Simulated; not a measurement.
InMe2(OiPr) (C5H13InO), 20 atoms. Hardware: 4 threads of Arm Neoverse V2 on a shared host.

In the def2 sets In takes a core potential; there is no spin–orbit coupling.

How many basis functions does each of these runs have, and roughly what does it cost? PBE-D4/def2-TZVPD, charge 0 singlet, energy, from earlier orbitals; PBE-D4/def2-SVP, charge -1 doublet at the geometry of the charge 0 singlet, energy, from earlier orbitals; BLYP-D4/def2-TZVP, charge 0 singlet, energy and forces, from earlier orbitals; BLYP-D4/def2-SVP, charge -1 doublet at the geometry of the charge 0 singlet, energy, from earlier orbitals; BLYP-D4/def2-TZVP, charge 1 doublet at the geometry of the charge 0 singlet, energy, from earlier orbitals; PBE0-D4/def2-SVP, charge 0 singlet, energy, from earlier orbitals; PBE-D4/def2-TZVP, charge 0 triplet at the geometry of the charge 0 singlet, energy, from earlier orbitals; PBE0-D4/def2-TZVP, charge 0 triplet at the geometry of the charge 0 singlet, energy; PBE-D4/def2-TZVP, charge 0 singlet, energy, from earlier orbitals; r2SCAN-D4/def2-TZVP, charge 0 singlet, energy, from earlier orbitals; PBE0-D4/def2-SVP, charge -1 doublet at the geometry of the charge 0 singlet, energy; PBE-D4/def2-SVP, charge 0 singlet, energy, from earlier orbitals.

Other jobs shared the machine, so times can vary by a factor of up to 3. A dash marks memory too small to be measured apart from the calling script's.

```json
{"run": "PBE-D4/def2-SVP, charge 0 singlet, energy, from earlier orbitals", "functions": "175", "fitting or Cholesky vectors": "2003", "wall time": "2 s", "peak host memory (GiB)": "–"}
{"run": "PBE0-D4/def2-SVP, charge 0 singlet, energy, from earlier orbitals", "functions": "175", "fitting or Cholesky vectors": "2054", "wall time": "2.8 s", "peak host memory (GiB)": "–"}
{"run": "PBE-D4/def2-TZVP, charge 0 singlet, energy, from earlier orbitals", "functions": "314", "fitting or Cholesky vectors": "2011", "wall time": "3.5 s", "peak host memory (GiB)": "–"}
{"run": "BLYP-D4/def2-SVP, charge -1 doublet at the geometry of the charge 0 singlet, energy, from earlier orbitals", "functions": "175", "fitting or Cholesky vectors": "2003", "wall time": "3.9 s", "peak host memory (GiB)": "–"}
{"run": "PBE-D4/def2-SVP, charge -1 doublet at the geometry of the charge 0 singlet, energy, from earlier orbitals", "functions": "175", "fitting or Cholesky vectors": "2003", "wall time": "4.1 s", "peak host memory (GiB)": "–"}
{"run": "BLYP-D4/def2-TZVP, charge 0 singlet, energy and forces, from earlier orbitals", "functions": "314", "fitting or Cholesky vectors": "2011", "wall time": "4.6 s", "peak host memory (GiB)": "–"}
{"run": "PBE0-D4/def2-SVP, charge -1 doublet at the geometry of the charge 0 singlet, energy", "functions": "175", "fitting or Cholesky vectors": "1881", "wall time": "6 s", "peak host memory (GiB)": "0.81"}
{"run": "PBE-D4/def2-TZVPD, charge 0 singlet, energy, from earlier orbitals", "functions": "398", "fitting or Cholesky vectors": "2148", "wall time": "6.5 s", "peak host memory (GiB)": "0.8"}
{"run": "r2SCAN-D4/def2-TZVP, charge 0 singlet, energy, from earlier orbitals", "functions": "314", "fitting or Cholesky vectors": "2011", "wall time": "7 s", "peak host memory (GiB)": "–"}
{"run": "PBE-D4/def2-TZVP, charge 0 triplet at the geometry of the charge 0 singlet, energy, from earlier orbitals", "functions": "314", "fitting or Cholesky vectors": "2011", "wall time": "11 s", "peak host memory (GiB)": "–"}
{"run": "BLYP-D4/def2-TZVP, charge 1 doublet at the geometry of the charge 0 singlet, energy, from earlier orbitals", "functions": "314", "fitting or Cholesky vectors": "2011", "wall time": "19 s", "peak host memory (GiB)": "1.4"}
{"run": "PBE0-D4/def2-TZVP, charge 0 triplet at the geometry of the charge 0 singlet, energy", "functions": "314", "fitting or Cholesky vectors": "2104", "wall time": "72 s", "peak host memory (GiB)": "1.5"}
```
